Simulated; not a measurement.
Results of a calculation; reference values are marked as such.
Am93+, 2 electrons, occupied as [He] (the NIST ground configuration). Code: a radial shooting solver on a logarithmic mesh with Libxc functionals. Model: scalar-relativistic Kohn-Sham, PBE, spin-unpolarised, spherical densities, point nucleus.

Radial electron density D(r) = 4 pi r^2 rho(r):

r (bohr),D(r) (e/bohr)
0.0006118,11.81
0.0006575,12.98
0.0007122,14.42
0.0007654,15.83
0.0008225,17.38
0.0008839,19.05
0.0009499,20.87
0.001021,22.84
0.001097,24.97
0.001188,27.54
0.001277,30.04
0.001373,32.73
0.001475,35.61
0.001585,38.68
0.001703,41.96
0.001831,45.44
0.001983,49.54
0.002131,53.43
0.00229,57.51
0.002461,61.76
0.002645,66.17
0.002842,70.71
0.003055,75.34
0.003309,80.57
0.003556,85.29
0.003821,89.98
0.004107,94.57
0.004413,98.99
0.004743,103.2
0.005097,107.0
0.005521,110.8
0.005934,113.7
0.006377,116.0
0.006853,117.6
0.007364,118.5
0.007914,118.4
0.008505,117.5
0.009213,115.3
0.009901,112.3
0.01064,108.4
0.01143,103.5
0.01229,97.68
0.01321,91.12
0.01419,83.91
0.01537,75.32
0.01652,67.28
0.01775,59.13
0.01908,51.07
0.0205,43.30
0.02204,35.98
0.02368,29.26
0.02565,22.63
0.02757,17.49
0.02963,13.16
0.03184,9.621
0.03421,6.817
0.03677,4.671
0.03951,3.087
0.0428,1.863
0.046,1.131
0.04943,0.6564
0.05312,0.3631

D(r) has 1 maximum, at r = 0.00760 bohr.

Run time: the run behind this took 0.02 s of wall time on one thread of Arm Neoverse V2. The host was shared with other jobs, which can slow a run.
